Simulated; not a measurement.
Species: the cobalt ion Co4+. Configuration: [Ar] 3d5 (the NIST ground configuration). All-electron calculation, Dirac Kohn-Sham, exchange-only PBE, spin-unpolarised, spherical densities, finite nucleus; open shells fill j = l - 1/2 first; Fermi nuclear charge, rms radius 3.7875 fm. Program: a radial shooting solver on a logarithmic mesh with Libxc functionals.

Normalised radial functions P(r) = r R(r) (large component), r in bohr:

r	2p1/2	2p3/2	3p1/2
0.002097	0.0041	0.0026	0.0016
0.002645	0.0060	0.0041	0.0023
0.003362	0.0090	0.0065	0.0035
0.004274	0.0136	0.0104	0.0052
0.00539	0.0203	0.0162	0.0078
0.006853	0.0308	0.0256	0.0119
0.008711	0.0470	0.0403	0.0181
0.01099	0.0705	0.0620	0.0271
0.01397	0.1068	0.0960	0.0411
0.01761	0.1587	0.1452	0.0611
0.02239	0.2367	0.2198	0.0909
0.02846	0.3480	0.3274	0.1335
0.0359	0.4963	0.4718	0.1898
0.04563	0.6997	0.6712	0.2661
0.05755	0.9471	0.9155	0.3570
0.07316	1.2470	1.2141	0.4629
0.093	1.5646	1.5333	0.5651
0.1173	1.8409	1.8149	0.6337
0.1491	2.0257	2.0093	0.6332
0.1895	2.0354	2.0312	0.5147
0.239	1.8392	1.8468	0.2590
0.3039	1.4479	1.4641	-0.1408
0.3832	0.9805	0.9990	-0.5899
0.4872	0.5366	0.5517	-0.9956
0.6193	0.2290	0.2380	-1.2077
0.781	0.0751	0.0790	-1.1644
0.9929	0.0164	0.0175	-0.9100
1.262	0.0022	0.0024	-0.5724
1.592	0.0002	0.0002	-0.2906
2.024	0.0000	0.0000	-0.1088
2.552	0.0000	0.0000	-0.0299
3.244	0.0000	0.0000	-0.0050

2p1/2: eigenvalue -841.62 eV, 0 radial nodes, <r> = 0.223 bohr, 90 % of the charge inside 0.365 bohr. 2p3/2: eigenvalue -826.79 eV, 0 radial nodes, <r> = 0.226 bohr, 90 % of the charge inside 0.370 bohr. 3p1/2: eigenvalue -125.18 eV, 1 radial node at r = 0.281 bohr, <r> = 0.787 bohr, 90 % of the charge inside 1.20 bohr.

Run time: the run behind this took 0.11 s on one thread (processor not recorded).
